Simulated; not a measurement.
Species: the aluminium ion Al6+. Configuration: [He] 2s2 2p3 (the NIST ground configuration).

Method: non-relativistic Kohn-Sham, OLYP, spin-polarised, spherical densities, point nucleus; open shells are filled with parallel spins first; computed with a radial shooting solver on a logarithmic mesh with Libxc functionals.

Energy parts (hartree):
total: -223.35462
kinetic: 223.15632
electron-nucleus: -492.55209
Hartree: 60.63932
exchange-correlation: -14.59817

Orbitals (lengths in bohr, moments of r in powers of bohr; r(90%) holds 90 % of the orbital's charge):
orbital  occ.  eigenvalue (hartree)  r(90%)    <r^2>     <r>      <r^4>
1s up       1             -62.12809   0.215  0.01951  0.1204  0.0009828
1s down     1             -61.94204   0.214  0.01930  0.1198  0.0009603
2s up       1              -9.39689   0.873   0.3750  0.5640     0.2446
2s down     1              -8.92794   0.895   0.3921  0.5763     0.2701
2p up       3              -8.17307   0.833   0.3184  0.5095     0.2046
2p down     0              -7.61661   0.866   0.3424  0.5270     0.2401

The highest occupied level is 2p up at -222.40 eV. Spin moment in Bohr magnetons: 3. Summed over all electrons, <r^2> = 1.761 bohr^2, which gives a Langevin (diamagnetic) susceptibility term of -1.39 x 10^-6 cm^3/mol. The spin density at the nucleus is -0.571 e/bohr^3 (1s -4.180, 2s 3.609), a Fermi contact field of -29.9 T. For comparison, the ionisation energy in NIST's Atomic Spectra Database is 241.8 eV (semi-empirical). In exact Kohn-Sham theory the highest level is minus the ionisation energy, but local and semilocal functionals leave it too shallow, through self-interaction and a potential that decays too fast; potentials with the right tail come closer. The density falls to 0.001 e/bohr^3 at r = 1.62 bohr. Virial ratio -V/T = 2.00089.

Cost: the calculation behind this took 0.09 s of wall time on one thread (processor not recorded).
